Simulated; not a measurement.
Reaction (ligand exchange at the Al–Cl bond): `[SiH3][AlH][Cl]` + `C=N` → `C=[N][AlH][SiH3]` + HCl

Computed with an electronic-structure code on PBE0-D4/def2-TZVP structures; ΔE is electronic, products minus reactants. CCSD(T)/CBS is the MP2 limit (def2-TZVPP, def2-QZVPP) plus CCSD(T) − MP2 in def2-TZVPP, frozen cores. This one scheme is used for every species. DFT in def2-TZVPP. B3LYP here is the variant with VWN-RPA as its local correlation; programs differ in this. Each species was taken in one conformer, which may not be the lowest.

(1) Is it downhill or uphill in electronic energy at CCSD(T)/CBS, and by how much? (An estimate is asked.)

(2) What do these levels give: PBE-D4, r2SCAN-D4, B3LYP-D4, CAM-B3LYP-D4, ωB97X-V, r2SCAN, r2SCAN0, BHLYP, LC-ωPBE, RPA@PBE/def2-TZVPP, HF/def2-SVP, CCSD/def2-TZVPP? (An estimate is asked.)

Largest T1 diagnostic among the species: 0.015.

Answers

(1) Computed: Uphill: ΔE = +87.3 kJ/mol.

(2) The calculation gave: PBE-D4 77.2, r2SCAN-D4 80.6, B3LYP-D4 78.5, CAM-B3LYP-D4 79.4, ωB97X-V 86.8, r2SCAN 81.3, r2SCAN0 86.1, BHLYP 86.9, LC-ωPBE 86.1, RPA@PBE/def2-TZVPP 83.6, HF/def2-SVP 96.9, CCSD/def2-TZVPP 86.1 kJ/mol.

Leaving LDA and LC-ωPBE aside and taking each functional with its dispersion term where it has one, the values, not all of them listed here, spread over 15.1 kJ/mol, from BLYP-D4 to PBE-QIDH. LDA lies −10.7 kJ/mol from PBE without D4. From PBE to PBE0 (25 % exact exchange), in def2-TZVPP and without D4, ΔE moves by +6.7 kJ/mol.

Wall times of runs on species here (2 to 10 atoms): CCSD(T)/def2-SVP single point (4 runs), 0.1 to 3.3 s each; CAM-B3LYP-D4/def2-TZVPP single point (4 runs), 0.25 to 4 s each; CCSD(T)/def2-QZVPP single point (2 runs), 0.95 to 21 s each; PBE0-D4/def2-TZVP vibrational analysis (4 runs), 1.5 s to 2.1 min each. They ran on 2 threads of Intel Xeon 6975P-C (where recorded). Some hosts were shared, so the times are rough. The program was a development build.
